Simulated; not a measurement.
Values are calculated unless marked as measured or tabulated.
All-electron atom: Lv I in [Rn] 5f14 6d9.75 7s2 7p4 7d0.25 (fractional occupations, a model configuration). Level of theory: non-relativistic Kohn-Sham, exchange-only r2SCAN, spin-polarised, spherical densities, point nucleus; open shells are filled with parallel spins first (spin-orbit coupling, left out, can overturn this in heavy ions); meta-GGA in the generalised Kohn-Sham scheme; relativity is left out, which matters for an element this heavy (a radial shooting solver on a logarithmic mesh with Libxc functionals).

X-ray form factor f0, the Fourier transform of the density (f0(0) = 116):

sin(theta)/lambda (1/angstrom),f0 (electrons)
0.05,113.923
0.1,109.363
0.15,103.768
0.2,98.186
0.25,92.893
0.3,87.866
0.4,78.570
0.5,70.521
0.6,63.797
0.8,53.277
1,45.165
1.25,37.617
1.5,32.347
2,24.756

Time and hardware: the run behind this took 1.2 s of wall time on one thread (processor not recorded).
